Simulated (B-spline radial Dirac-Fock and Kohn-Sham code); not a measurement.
# Elastic scattering of 463 eV electrons by the Np atom

Calculated with a radial B-spline solver, using relativistic (Dirac) partial waves in the static field of the Dirac-Fock atom with Furness-McCarthy exchange, without polarisation or absorption potentials.

```
θ (°)  dσ/dΩ (Å²/sr)  Sherman function
    0           80.2             0.000
  0.5           79.5             0.000
    1           77.6             0.000
    2           70.6             0.000
    4           49.4             0.000
    8           16.6             0.000
   12           6.00             0.006
   16           3.07             0.016
   24           1.32             0.024
   32          0.432            -0.014
   45          0.160            -0.076
   60          0.311             0.100
   75         0.0136             0.657
   90          0.133            -0.208
  105          0.128            -0.144
  120        0.00122            -0.135
  135         0.0690             0.030
  150        0.00996            -0.156
  165          0.157            -0.019
  180          0.386             0.000
```

Q: What integrated cross sections go with this distribution?

A: The total elastic cross section is 5.76 Å², the first transport cross section 1.21 Å² and the second, weighted with (3/2) sin²θ, 1.71 Å². The mean deflection is ⟨1 − cos θ⟩ = 0.210, and 8.9 % of the collisions scatter beyond 90°.

On this grid of angles the cross section has minima near 45°, 75°, 120°, 150°, from interference among the few low partial waves with large phase shifts.

Phase shifts modulo π (rad) for κ = −1 to −5: 0.637, 1.402, -0.975, -0.443, 0.078.
